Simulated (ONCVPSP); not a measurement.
## Pseudopotential generation for I (Z = 53): ONCV, LDA (Perdew-Zunger), scalar-relativistic.

ONCVPSP 4.0.1 was run on this input:

```
# ATOM AND REFERENCE CONFIGURATION
# atsym  z   nc   nv     iexc    psfile
  I 53.00    8    3        3      upf
#
#   n    l    f
    1    0    2.00
    2    0    2.00
    2    1    6.00
    3    0    2.00
    3    1    6.00
    3    2   10.00
    4    0    2.00
    4    1    6.00
    4    2   10.00
    5    0    2.00
    5    1    5.00
#
# PSEUDOPOTENTIAL AND OPTIMIZATION
# lmax
    2
#
#   l,   rc,      ep,       ncon, nbas, qcut
    0    1.45    0.00    3    6    4.80
    1    1.95    0.00    5    8    4.40
    2    1.05    0.00    4    9   15.30
#
# LOCAL POTENTIAL
# lloc, lpopt,  rc(5),   dvloc0
    4    5    0.90    1.00
#
# VANDERBILT-KLEINMAN-BYLANDER PROJECTORs
# l, nproj, debl
    0    2    3.40
    1    2    1.40
    2    1    2.20
#
# MODEL CORE CHARGE
# icmod, fcfact, rcfact
    2    0.60    1.20
#
# LOG DERIVATIVE ANALYSIS
# epsh1, epsh2, depsh
   -3.00    5.00    0.02
#
# OUTPUT GRID
# rlmax, drl
    6.00    0.01
#
# TEST CONFIGURATIONS
# ncnf
    4
# nvcnf
#   n    l    f
    3
    4    2   10.00
    5    0    2.00
    5    1    4.00
#
    3
    4    2   10.00
    5    0    2.00
    5    1    3.00
#
    3
    4    2   10.00
    5    0    2.00
    5    1    2.00
#
    3
    4    2   10.00
    5    0    2.00
    5    1    1.00
#
```

Command:

```bash
oncvpsp.x < I.dat > I.out
```

Resulting log (shortened: citation, most of the input echo, consistency checks and plot data are left out):

```
ONCVPSP  (Optimized Norm-Conservinng Vanderbilt PSeudopotential)
scalar-relativistic version 4.0.1

#   n    l    f        energy (Ha)
    1    0    2.00    -1.2108301E+03
    2    0    2.00    -1.8711391E+02
    2    1    6.00    -1.6803587E+02
    3    0    2.00    -3.7747461E+01
    3    1    6.00    -3.1564612E+01
    3    2   10.00    -2.2278324E+01
    4    0    2.00    -6.6206717E+00
    4    1    6.00    -4.6794518E+00
    4    2   10.00    -1.8495741E+00
    5    0    2.00    -6.4878547E-01
    5    1    5.00    -2.6622745E-01

Reference configufation results
  iterations    21
  all-electron total energy (Ha)   -7.11061255D+03

Begin loop to  construct optimized pseudo wave functions
and semi-local pseudopoentials for all angular momenta

   Wellstate for l =  0  n =  7
     eigenvalue =   2.7512
     asymptotic potential =   3.2512
     half-point radius =  3.2903

Calculating optimized projector #   1

 for l=   0

    Fraction of norm inside rc  0.214756
    Optimizing pswf for qcut=   4.81 a_B^-1,  ecut=  11.56 Ha
    Residual kinetic energy error=  1.35D-03 Ha
 ERROR pspot:  first pseudo wave function has node,          program will stop
 ERROR pspot: try changing psp parameters for this l
```

The run stopped because the optimised pseudo-wave of the first projector has a node, so the radial equation cannot be inverted for a potential.

The run took about 0.22 s on one core of a shared server CPU.
